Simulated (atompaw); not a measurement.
## Cm (Z = 96): PAW (atompaw) pseudisation with LDA (PW92), scalar-relativistic reference atom.

curium, PAW, made with atompaw 4.2.0.5 (LDA (PW92), scalar-relativistic). Core [Xe] 4f14 5d10, reference 5f7 6s2 6p6 6d1 7s1.5 7p0 (charge +0.5). Waves: 6s (bound): rc 2.05 bohr; 7s (bound): rc 1.75 bohr; 6p (bound): rc 1.85 bohr; 7p (bound, empty): rc 3.00 bohr; 6d (bound): rc 3.00 bohr; 6d channel at 2.5 Ry: rc 3.00 bohr; 5f (bound): rc 1.20 bohr; 5f channel at 1.65 Ry: rc 1.20 bohr. Local part: troulliermartins scheme with l = 4 at 0 Ry, radius 2.95 bohr. Core correction: smooth core density matched at 2.05 bohr. Augmentation charge: gaussian compensation charge, radius 2.90 bohr; PAW radius 3.00 bohr; waves and projectors: custom rrkj vanderbiltortho.

All-electron outer shells of the reference configuration (LDA (PW92), scalar-relativistic, ld1.x):

```
shell  level (eV)  outermost node (bohr)  outermost maximum (bohr)
   5p     -250.52                   0.38                      0.65
   5d     -124.13                   0.40                      0.73
   6s      -59.39                   0.71                      1.23
   6p      -29.21                   0.82                      1.49
   5f      -10.02                   0.40                      0.91
   7s       -7.35                   1.60                      3.15
   6d       -5.01                   0.98                      2.22
   7p       -3.30                   2.04                      4.42
```

Task: Does the generator finish with these settings?

Result: No. atompaw 4.2.0.5 stopped with "atompaw: The overlap operator has at least one negative eigenvalue!": the overlap operator built from these waves and projectors is not positive definite.

Cost: the atompaw run behind this lasted 10 s of wall time on one thread (processor not recorded).
